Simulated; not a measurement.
The gradient vanishes at this geometry of PH5.

```xyz
6

P      0.0000     0.0000    -0.0617
H      0.0000     0.0000     1.3455
H      1.4682     0.0000    -0.3210
H      0.0000     1.4682    -0.3210
H     -1.4682     0.0000    -0.3210
H      0.0000    -1.4682    -0.3210
```
Charge 0, spin multiplicity 1.

### Question
Minimum or saddle, according to Hartree-Fock/6-31G, restricted as run?

### Answer
First-order saddle, 403i cm⁻¹. Vibrational wavenumbers (cm⁻¹): 403i, 1103, 1103, 1107, 1371, 1371, 1585, 1679, 1908, 1908, 2148, 2562. The lowest imaginary mode moves mainly H4, H3, H6, H5. Stepping along it and relaxing lowers the energy by 2.62 kcal/mol: the bonds are kept, as the stereoisomer [H][P@TB12]([H])([H])([H])[H], in a shape that is trigonal bipyramidal (that point against this one: H–P 1.43/1.54 against 1.41/1.49 Å; sorted bond angles differing by up to 40°), and the point group is then D3h (minimum).
